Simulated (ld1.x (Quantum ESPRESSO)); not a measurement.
The numbers below are computed, except where a source is named.
**Pseudopotentials across the periodic table**

Generated with ld1.x 7.5 (TM, RRKJ, ultrasoft, PAW), atompaw 4.2 or ONCVPSP 4.0.1. The cutoff is in Ry: for ld1.x and atompaw files where the sum of valence levels is converged to 10 mRy in a Bessel basis, for ONCV files where the hardest occupied wave has 1 mHa per electron of residual kinetic energy. The error is the largest all-electron minus pseudo excitation energy over each file’s own test configurations (ionisations up to +4, promotions, holes and added fractions of an electron), all of which were solved. The labels leave out finer settings (local radius, basis sizes, second energies), which also bear on the numbers. Spin-polarised tests are not counted. The rows are a selection from randomly drawn settings: files with unsolved tests, undetermined cutoffs or missed reference levels are left out.

A true bound ghost makes a file unfit for plane-wave use even where its test errors are small: the radial tests pick states by their node count and pass the ghost by.

```tsv
element	potential	cutoff (Ry)	largest error (meV)	bound ghosts
S	TM, PBE, scalar-relativistic, rc 1.25/1.35/1.05 (spd), local d, core correction no, reference 3s1.75 3p4.25	50	+3.1	s
Cl	TM, LDA (PZ), scalar-relativistic, rc 1.04/1.08 (sp), local s, core correction yes, reference 3s1.75 3p5.25	110	+216	none
K	TM, PBE, scalar-relativistic, rc 2.90/2.10/2.70 (spd), local d, core correction yes, reference 3p6 4s1 4p0	25	-137	s
Ge	RRKJ, PBEsol, scalar-relativistic, rc 1.55/2.00/1.25 (spd), local smoothed, core correction no, reference 3d10 4s2 4p1	160	-340	s
Bi	TM semilocal, PBE, scalar-relativistic, rc 1.95/1.75/1.25 (spd), local s, core correction yes, reference 5d10 6s2 6p3	90	-54	none
Po	RRKJ, PBE, fully relativistic, rc 1.35/1.75 (sp), local s, core correction yes, reference 6s2 6p1	120	-147	p3/2, p1/2
```

**Question.** Fill in the row for S: TM, BLYP, scalar-relativistic, rc 1.00/1.30 (sp), local s, core correction yes, reference 3s2 3p4.

**Answer.** cutoff 90 Ry, largest error +279 meV, bound ghosts: none.

**Question.** Fill in the row for Bi: TM, LDA (PZ), scalar-relativistic, rc 1.40/1.90/1.80 (spd), local p, core correction no, reference 6s2 6p2.5.

**Answer.** cutoff 110 Ry, largest error +171 meV, bound ghosts: s, d.

Cost: 8 timed runs behind this needed 0.84 to 6.9 s of wall time each (median 1.7 s), on one thread (processor not recorded).
